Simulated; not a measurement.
CH$_{2}$NO, charge -1, singlet, at a GFN2-xTB geometry (a state made from the parent by changing its charge) (a gas-phase anion, which may not be bound at this level); SC-NEVPT2/def2-SVP, CASSCF(2,3).

The input:
Input:
```yaml
crystal:
  periodic: [false, false, false]
  atoms:
    - {symbol: N, position_ang: [0.89293139, -0.77136616, -0.06179665]}
    - {symbol: C, position_ang: [-0.27418293, -0.22032537, 0.05089833]}
    - {symbol: O, position_ang: [-0.64186298, 0.97192023, 0.01527281]}
    - {symbol: H, position_ang: [1.60507409, -0.04206555, -0.20496197]}
    - {symbol: H, position_ang: [-1.07559246, -1.01178095, 0.20996608]}
basis:
  gaussian:
    orbitals: def2-SVP
total_charge: -1
magnetization: {spin_polarized: false}
correlation: {method: sc_nevpt2, electrons: all, active_space: {window: {electrons: 2, orbitals: 3}}}
```

It wrote (shortened):

```
Functional definition: HF
520 factors; integrals over basis functions are off by at most 1.5e-3 eV
mean field evaluation 1: about -4574.8205 eV, gradient 2.9e1 eV
mean field evaluation 2: about -4574.8249 eV, gradient 2.9e1 eV
mean field evaluation 4: about -4576.6816 eV, gradient 2.7e0 eV
mean field evaluation 8: about -4576.7036 eV, gradient 1.1e-4 eV
mean field -4576.70359304 eV, -168.1907548431 hartree, gradient 2.0e-6 eV, S^2 0.000000; 0 other end points of the search recorded, 0 dependent functions left out
reference -4576.70359304 eV, -168.1907548431 hartree; 12, 12 occupied and 40, 40 virtual orbitals, 520 factors
state -4577.31387906 eV, -168.2131824406 hartree
state -4577.31387906 eV, -168.2131824406 hartree; corrected -4589.91915219 eV, -168.6764176841 hartree
Total energy: -4589.91915219 eV, -168.6764176841 hartree
```
